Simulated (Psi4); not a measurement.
Input for Psi4:
```
memory 2 GB

molecule {
0 3
C    -0.82603617   -0.82557958   -0.06183474
C    -0.91192132    0.54728596   -0.41268759
N     0.25758407    1.15266958    0.03912072
C     1.13878945    0.01109539    0.25858083
N     0.35478060   -1.12916931    0.39714018
H    -1.62284651   -1.54492843   -0.11309383
H    -1.72599713    1.10848503   -0.82551311
H     0.62500539    1.95091139   -0.46446289
H     2.03229382   -0.07578047   -0.35510750
}

set {
  basis sto-3g
  reference uhf
}

energy('ccsd(t)')
print_variables()
```

Q: What does this run give for the MP2 correlation energy, number of basis functions, total energy, nuclear repulsion energy, SCF-reference <S^2>?

A: 
```yaml
MP2 correlation energy: -0.2042 Eh
number_of_basis_functions: 29
total_energy: -222.1873 Eh
nuclear_repulsion_energy: 160.7552 Eh
SCF-reference <S^2>: 2.276
```

These values belong to the state on which the SCF converged, which isn't shown to be the lowest.
